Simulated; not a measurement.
Effect of the nuclear size on neutral tennessine, [Rn] 5f14 6d10 7s2 7p5. Method: Dirac Kohn-Sham, relativistic LDA (MacDonald-Vosko exchange, VWN5 correlation), spin-unpolarised, spherical densities, finite nucleus; open shells fill j = l - 1/2 first; Fermi nuclear charge, rms radius 6.13 fm; computed with a radial shooting solver on a logarithmic mesh with Libxc functionals. The rms radius is varied about that value; shifts are against it.

| rms radius (fm) | total energy shift (eV) | density at nucleus (e/bohr^3) | 1s1/2 shift (meV) | 2s1/2 shift (meV) | 6s1/2 shift (meV) | 6p1/2 shift (meV) | 7s1/2 shift (meV) | 7p1/2 shift (meV) | 7p3/2 shift (meV) |
|---|---|---|---|---|---|---|---|---|---|
| 5.2402 | -1210 | 6.374e+07 | -415000 | -94300 | -537 | -93.9 | -86.9 | -9.00 | 3.87 |
| 5.5467 | -793 | 6.007e+07 | -272000 | -61700 | -351 | -61.6 | -56.8 | -5.90 | 2.53 |
| 6.1289 | 0 | 5.412e+07 | 0.000 | 0.000 | 0.000 | 0.000 | 0.000 | 0.000 | 0.000 |
| 6.6744 | 740 | 4.95e+07 | 254000 | 57500 | 327 | 57.8 | 52.9 | 5.54 | -2.38 |
| 7.1218 | 1350 | 4.625e+07 | 462000 | 104000 | 594 | 105 | 96.0 | 10.1 | -4.33 |

Slopes of the eigenvalues against <r^2> in GHz/fm^2, as finite differences over the two radii next to the reference (eigenvalue slopes, not the field-shift constants of lines): 1s1/2 9230000, 2s1/2 2090000, 6s1/2 11900, 6p1/2 2090, 7s1/2 1920, 7p1/2 201, 7p3/2 -86.2.

Timing: 5 timed runs behind this took 0.3 s of wall time each, on one thread (processor not recorded).
